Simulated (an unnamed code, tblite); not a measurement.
Removing and adding an electron: OsCO tetrapyrazinoporphyrazine (C25H8N16OOs). Charge 0, multiplicity 1. Geometry: r2SCAN-D4/def2-SVP. The unnamed code, gas phase; energy differences of separate SCF runs; the oxidised species was run as a doublet alone; the reduced species was run as a doublet alone.

```xyz
51

C     4.3677    2.0506    4.3081
C     5.2404    1.1940    3.5991
N     4.8560    0.4669    2.5477
C     3.5746    0.6324    2.2256
C     2.7012    1.4892    2.9354
N     3.0808    2.2086    3.9899
C     1.3936    1.4060    2.2861
N     0.3119    2.0553    2.6723
C    -0.8843    1.9634    2.1229
N    -1.2512    1.2069    1.0256
C    -2.6001    1.3472    0.7568
N    -3.2944    0.7602   -0.1994
C    -2.8253   -0.1096   -1.0736
N    -1.5243   -0.5607   -1.1986
C    -1.4182   -1.4894   -2.2172
N    -0.3372   -2.1402   -2.6025
C     0.8595   -2.0460   -2.0553
N     1.2416   -1.2374   -1.0013
C     2.5746   -1.4294   -0.6895
N     3.2678   -0.8444    0.2688
C     2.8000    0.0266    1.1428
N     1.5155    0.5307    1.2232
C     3.1013   -2.4261   -1.6214
N     4.3308   -2.9274   -1.7215
C     4.4650   -3.8201   -2.7049
C     3.4007   -4.2031   -3.5526
N     2.1660   -3.7065   -3.4454
C     2.0365   -2.8092   -2.4697
C    -2.7472   -1.6409   -2.8087
N    -3.1422   -2.4094   -3.8220
C    -4.4403   -2.2880   -4.1091
C    -5.3129   -1.4320   -3.3994
N    -4.9170   -0.6686   -2.3782
C    -3.6205   -0.7844   -2.0986
C    -3.1469    2.2771    1.7441
N    -4.3915    2.7290    1.8852
C    -4.5359    3.5867    2.8979
C    -3.4711    3.9698    3.7450
N    -2.2259    3.5089    3.6077
C    -2.0816    2.6597    2.5920
H     4.7434    2.6230    5.1650
H     6.2888    1.1059    3.9094
H     5.4584   -4.2643   -2.8427
H     3.5745   -4.9427   -4.3438
H    -4.8260   -2.8912   -4.9400
H    -6.3708   -1.3753   -3.6831
H    -5.5382    4.0007    3.0617
H    -3.6528    4.6793    4.5614
Os    0.0397    0.1301   -0.1085
C     0.4509    1.4836   -1.2323
O     0.7148    2.3545   -1.9546
```

In the def2 sets Os takes a core potential; there is no spin–orbit coupling. The xTB rows come from tblite. B3LYP takes the VWN-RPA correlation. Single mean-field runs in def2-SVP are fitted with def2-universal-jkfit. HOMO above LUMO, or a gap near zero within one spin, warns that the state may not be the lowest or that an electron is smeared out.

```tsv
level	−HOMO (eV)	vertical IE (eV)	−LUMO (eV)	vertical EA (eV)	HOMO–LUMO gap (eV)	IE − EA (eV)	remarks
GFN2-xTB	10.08	11.63	9.52	7.96	0.56	3.67	–
PBE-D4/def2-SVP	5.60	7.27	4.10	2.61	1.51	4.66	gap within one spin near zero (+1 doublet), gap within one spin near zero (-1 doublet)
r2SCAN-D4/def2-SVP	5.92	7.47	4.16	2.68	1.76	4.79	gap within one spin near zero (-1 doublet)
```

(1) Estimate the rows for GFN1-xTB, B3LYP-D4/def2-SVP, PBE0-D4/def2-SVP.

## Answers

(1) 
```tsv
level	−HOMO (eV)	vertical IE (eV)	−LUMO (eV)	vertical EA (eV)	HOMO–LUMO gap (eV)	IE − EA (eV)
GFN1-xTB	11.26	12.77	9.90	8.37	1.36	4.40
B3LYP-D4/def2-SVP	6.22	7.40	3.63	2.58	2.59	4.82
PBE0-D4/def2-SVP	6.42	7.44	3.62	2.64	2.80	4.79
```

Run but left out: LDA (SPW92)/def2-SVP (charge +1 doublet: an occupied level 0.03 eV above an empty one); PBE-QIDH/def2-SVP (charge +1 doublet: ⟨S²⟩ 1.11, where a pure state has 0.75); LDA (SPW92)/def2-SVP (charge -1 doublet: an occupied level 0.01 eV above an empty one); PBE-QIDH/def2-SVP (charge -1 doublet: ⟨S²⟩ 1.37, where a pure state has 0.75).   Raw xTB energy differences between charge states are shifted by several eV; the methods need an empirical correction for them. Sets without diffuse functions give affinities that are too small.

Wall-clock times with 51 atoms in the input: PBE0-D4/def2-SVP single point in the unnamed code (3 runs), 5 to 14 s each on one NVIDIA H100 GPU, with 2 threads; PBE-D4/def2-SVP single point in the unnamed code (3 runs), 6.5 to 11 s each on one NVIDIA H100 GPU, with 2 threads; B3LYP-D4/def2-SVP single point in the unnamed code (3 runs), 4.8 to 12 s each on one NVIDIA H100 GPU, with 2 threads; r2SCAN-D4/def2-SVP single point in the unnamed code (3 runs), 6 to 14 s each on one NVIDIA H100 GPU, with 2 threads. They ran on 2 threads of AMD EPYC 7R13, plus one NVIDIA H100 GPU. Each time covers all that its run computed. The hosts and some GPUs were shared, and the unnamed code was a development build.
